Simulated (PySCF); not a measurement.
Isomers C$_{7}$H$_{14}$N$_{2}$:

A. `N(C)N=C1CCCCC1`
B. SMILES N(/N=C\C)=C(/C)C(C)C
C. `CC(C)C1=NN(C)CC1`
D. `C=CN(C1CC1)N(C)C`

Spectrum 1. 13C{1H} NMR (computed): δ 153.0 (C), 55.6 (CH2), 42.8 (CH3), 34.0 (CH), 32.7 (CH2), 23.1 (CH3).

Spectrum 2. 13C{1H} NMR (computed): δ 139.1 (CH), 84.6 (CH2), 46.1 (CH3), 33.7 (CH), 10.8 (CH2).

Spectrum 3. 13C{1H} NMR (computed): δ 143.9 (C), 130.0 (CH), 39.3 (CH), 22.4 (CH3), 16.4 (CH3), 15.0 (CH3).

Spectrum 4. 13C{1H} NMR (computed): δ 140.7 (C), 42.3 (CH2), 41.1 (CH3), 32.8 (CH2), 31.2 (CH2), 31.0 (CH2), 26.5 (CH2).

One averaged value for each set of equivalent atoms, non-relativistic, single conformer, no solvent model. σ from GIAO-PBE0/pcSseg-1; coordinates at the GFN2-xTB level; PySCF 2.14.

Shifts are taken against calculated references (same method and geometry level): 13C (σref 186.93) against TMS. Shifts are as computed. Against solution values, carbons near 30 ppm lie about +3 ppm off and those near 130 ppm about +5 ppm. Of 1211 compounds with measured shifts, 218 miss one by over three times the rms of a fit or turn the order of signals round; such compounds aren't used in these exercises.

Match each spectrum to its structure.

## Answers

1–C, 2–D, 3–B, 4–A.

- Spectrum 1 (C): 6 13C signals; δC 55.6 is an sp3 CH2 bonded to N; δC 42.8 is a methyl carbon bonded to N.
- Spectrum 2 (D): 5 13C signals; δC 139.1 is an alkene carbon bearing nitrogen; δC 84.6 is a β carbon of an enol-ether or enamine type C=C.
- Spectrum 3 (B): 6 13C signals; δC 39.3 is an sp3 CH; δC 22.4 is a methyl carbon.
- Spectrum 4 (A): 7 13C signals; δC 42.3 is an sp3 CH2 in a ring; δC 41.1 is a methyl carbon bonded to N.

Run times: 4 timed runs behind this (PBE0/pcSseg-1 NMR shielding; inputs of 23 atoms) needed 39 s to 2.2 min of wall time each, on one thread of Arm Neoverse N1 or Arm Neoverse V2 (where recorded). Some hosts were shared, so the times are rough.
